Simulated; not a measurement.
Consider the ligand exchange at the Sb–C bond: `[CH3][SbH][C](C)=O` + NH₃ → `[CH3][SbH][NH2]` + `CC=O`.

Calculated with an electronic-structure code (gas phase, PBE0-D4/def2-TZVP geometries, no zero-point term in ΔE). CCSD(T)/CBS is the MP2 limit (def2-TZVPP, def2-QZVPP) plus CCSD(T) − MP2 in def2-TZVPP, frozen cores. This one scheme is used for every species. Functionals use def2-TZVPP. B3LYP here is the variant with VWN-RPA as its local correlation; programs differ in this. Elements past krypton have def2 core potentials. For Sb outer-core shells are correlated without core-valence functions, which leaves a few kJ/mol of doubt a bond. Each species was taken in one conformer, which may not be the lowest.

CCSD(T)/CBS gives +6.8 kJ/mol.

Task: Another level gave +0.4 kJ/mol. Which?
A. CCSD/def2-TZVPP
B. r2SCAN-D4/def2-TZVPP
C. B3LYP-D4/def2-TZVPP
D. HF/def2-TZVPP

Result: A. CCSD/def2-TZVPP 0.4, r2SCAN-D4 12.2, B3LYP-D4 8.1, HF/def2-TZVPP -19.9 kJ/mol.

Largest T1 diagnostic among the species: 0.015.

From PBE to PBE0 (25 % exact exchange), in def2-TZVPP and without D4, ΔE moves by −6.1 kJ/mol. In def2-TZVPP, CCSD(T) changes the Hartree–Fock value by +25.9 kJ/mol (the triples alone add +5.7 kJ/mol) and MP2 changes it by +27.6 kJ/mol.

CCSD(T)/CBS has its own doubt, a few kJ/mol and more with outer-core shells, so smaller differences from it don't rank the levels.

Wall times of runs on species here (4 to 12 atoms): PBE0-D4/def2-TZVPP single point (4 runs), 0.46 to 5.5 s each; r2SCAN-D4/def2-TZVPP single point (4 runs), 1.4 to 7.5 s each; PBE0-D4/def2-TZVP relaxation (4 runs), 2.4 to 71 s each; CCSD(T)/def2-TZVPP single point (4 runs), 1.6 s to 7.9 min each. They ran on 2 to 4 threads of AMD EPYC 7R13 or Arm Neoverse V1. The hosts were shared, so the times are rough. The program was a development build.
